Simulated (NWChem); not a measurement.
# BH5S; SMILES of its parts B.S

```xyz
7

B      0.0095    -1.4340     0.0000
H      0.6165    -1.6560     1.0165
H      0.6165    -1.6560    -1.0165
H     -1.1625    -1.6971     0.0000
S      0.0887     0.6370     0.0000
H     -0.7689     0.9938     0.9811
H     -0.7689     0.9938    -0.9811
```
Atoms are numbered in this order, from 1.

Coordinates come from a B3LYP/6-31G* (spherical d) optimisation.

Symmetry labels are those of Cs in the frame above (b1 and b2, or b-type labels, depend on it).

Problem. List the 6 lowest vertical singlet excitations from CAM-B3LYP/def2-SVP, full TDDFT (NWChem).

Solution. 
```tsv
state	energy (eV)	oscillator strength	symmetry	leading excitation (squared amplitude)
S1	7.19	0.003	a"	HOMO → LUMO (0.55)
S2	7.56	0.001	a'	HOMO → LUMO+1 (0.84)
S3	7.98	0.007	a"	HOMO−2 → LUMO (0.53)
S4	7.99	0.010	a'	HOMO−1 → LUMO (0.81)
S5	8.10	0.003	a"	HOMO−1 → LUMO+1 (0.85)
S6	8.22	0.029	a'	HOMO−2 → LUMO+1 (0.56)
```
